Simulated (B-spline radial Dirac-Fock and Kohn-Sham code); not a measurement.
# Widths and yields of inner-shell holes in Bh⁷⁺

System: the Bh⁷⁺ ion in the configuration [Rn] 5f14 (predicted ground configuration).

Input file task.json (cfg lists n, l and occupation; rrms is the nuclear radius in fm):

```json
{"items": [{
  "Z": 107,
  "q": 7,
  "cfg": [[1, 0, 2], [2, 0, 2], [2, 1, 6], [3, 0, 2], [3, 1, 6], [3, 2, 10], [4, 0, 2], [4, 1, 6], [4, 2, 10], [4, 3, 14], [5, 0, 2], [5, 1, 6], [5, 2, 10], [5, 3, 14], [6, 0, 2], [6, 1, 6]],
  "A": 270,
  "rrms": 5.9733,
  "do": ["binding", "quiet", "decay"],
  "holes": ["K", "L1", "L2", "L3", "M1", "M2", "M3", "M4", "M5", "N1", "N2", "N3", "N4", "N5", "N6", "N7"]
}]}
```

Run with: `python xray_run.py task.json out`

Level of theory: independent-particle rates on relativistic LDA orbitals of the hole state (multipoles up to L = 3, Coulomb Auger matrix elements, transition energies from Dirac-Fock); a B-spline atomic structure program.

Partial widths are in eV. Coster-Kronig decay leaves a hole in the same principal shell; its rates are the weakest part of the model, often 1.5 to 2.5 times too large and more for N holes. Holes without an open Auger channel, or with an unreliable SCF state, are not listed.

```csv
hole,radiative,Auger,Coster-Kronig,total,fluorescence yield,lifetime (fs)
K (1s),165,2.90,0,168,0.983,0.00393
L1 (2s),5.53,2.48,12.5,20.5,0.270,0.0322
L2 (2p1/2),8.99,3.19,2.47,14.6,0.614,0.0449
L3 (2p3/2),7.21,5.51,0,12.7,0.567,0.0517
M1 (3s),0.316,2.04,18.8,21.2,0.0149,0.0311
M2 (3p1/2),0.308,2.11,15.0,17.4,0.0176,0.0378
M3 (3p3/2),0.346,3.43,10.2,14.0,0.0247,0.0470
M4 (3d3/2),0.497,4.75,0.393,5.64,0.0881,0.117
M5 (3d5/2),0.448,5.16,0,5.61,0.0799,0.117
N1 (4s),0.0256,0.779,13.6,14.4,0.00177,0.0456
N2 (4p1/2),0.0287,0.830,10.3,11.1,0.00258,0.0591
N3 (4p3/2),0.0177,1.01,8.23,9.25,0.00191,0.0711
N4 (4d3/2),0.0135,1.16,4.79,5.96,0.00227,0.110
N5 (4d5/2),0.0108,1.32,4.48,5.81,0.00185,0.113
N6 (4f5/2),0.000465,1.21,0,1.21,0.000384,0.544
N7 (4f7/2),0.000401,1.33,0,1.33,0.000302,0.495
```

Values without a named source are computed, but for edge energies of neutral atoms, which are taken from tables.
